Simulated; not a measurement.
Results of a calculation; reference values are marked as such.
Problem. Neutral americium, 95 electrons, occupied as [Rn] 5f7 7s2. Level of theory: scalar-relativistic Kohn-Sham, r2SCAN, spin-polarised, spherical densities, finite nucleus; open shells are filled with parallel spins first (spin-orbit coupling, left out, can overturn this in heavy ions); meta-GGA in the generalised Kohn-Sham scheme; Fermi nuclear charge, rms radius 5.9048 fm (a radial shooting solver on a logarithmic mesh with Libxc functionals). Some entries of the table are withheld. Estimate them.

| orbital | occ. | eigenvalue (hartree) | <r> (bohr) |
|---|---|---|---|
| 1s down | 1 | -4613.409 | 0.01301 |
| 1s up | 1 | -4613.409 | 0.01301 |
| 2s down | 1 | -874.6913 | 0.05458 |
| 2s up | 1 | -874.6909 | 0.05458 |
| 2p down | 3 | -718.6220 | 0.05131 |
| 2p up | 3 | -718.6219 | 0.05131 |
| 3s up | 1 | -223.6680 | 0.1408 |
| 3s down | 1 | -223.6299 | 0.1408 |
| 3p up | 3 | -180.5299 | 0.1458 |
| 3p down | 3 | -180.4900 | 0.1458 |
| 3d up | 5 | -144.7429 | 0.1329 |
| 3d down | 5 | -144.7127 | 0.1329 |
| 4s up | 1 | -58.32724 | 0.3039 |
| 4s down | 1 | -58.30934 | 0.3040 |
| 4p up | 3 | -44.20267 | 0.3284 |
| 4p down | 3 | -44.19126 | 0.3285 |
| 4d up | 5 | -30.52710 | 0.3403 |
| 4d down | 5 | -30.51289 | 0.3404 |
| 4f up | 7 | -16.29804 | 0.3340 |
| 4f down | 7 | -16.26681 | 0.3339 |
| 5s up | 1 | -13.14680 | 0.6296 |
| 5s down | 1 | -13.03865 | 0.6269 |
| 5p up | 3 | -8.75165 | 0.7094 |
| 5p down | 3 | -8.59833 | 0.7058 |
| 5d up | 5 | (1) | 0.8270 |
| 5d down | 5 | (2) | 0.8232 |
| 6s up | 1 | (3) | 1.386 |
| 6s down | 1 | (4) | 1.413 |
| 6p up | 3 | -0.90984 | 1.728 |
| 6p down | 3 | -0.79535 | 1.781 |
| 7s up | 1 | -0.15146 | 4.037 |
| 5f up | 7 | -0.14832 | 1.323 |
| 7s down | 1 | -0.13284 | 4.370 |

Solution. 
(1) 5d up eigenvalue (hartree): -4.22425
(2) 5d down eigenvalue (hartree): -4.03203
(3) 6s up eigenvalue (hartree): -1.96462
(4) 6s down eigenvalue (hartree): -1.79806

Cost: the run behind this took 1.7 s of wall time on one thread (processor not recorded).
